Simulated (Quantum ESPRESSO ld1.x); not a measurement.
One sound ld1.x (Quantum ESPRESSO 7.5) input for neutral zinc gives E = -1793.3162 hartree in 31 iterations:

```
 &input
    zed=30.0,
    iswitch=1,
    rel=1,
    dft='PZ',
    config='[Ar] 3d10 4s2',
    prefix='ld1',
    max_out_wfc=37,
    file_charge='ld1.rho',
 /
```

Changed or added lines, one case at a time, and what came of them:

- config='[Ar] 3d10 4s2 5g1': refused. The program stops in el_config with "l not found:G": the config string knows s, p, d and f alone.
- dft='TPSS': silently wrong. The run ends, but meta-GGAs in ld1.x 7.5 are not to be trusted (inferred for this case from a test): on neon, TPSS gave -128.864 hartree against -128.981 from two other codes, with a broken virial ratio.
- dft='HF': refused. The program stops in ld1_setup with "HF not implemented yet": ld1.x has no Hartree-Fock; KLI and OEP are its exact-exchange options.
- lsd=2: refused. The program stops in ld1_readin with "lsd not correct": lsd takes 0 or 1.
- config='[Ar] 3d10 4s': refused. The program stops in el_config with "no occupancy field?": each term needs its occupation.
- atom='Zn': harmless. atom and zed name the same element, and the result equals that of the sound run.
- relpert=.true.: refused. The program stops in ld1_readin with "perturbative SO-splitting for AE calculations with rel=0 only": the perturbative correction needs rel = 0.
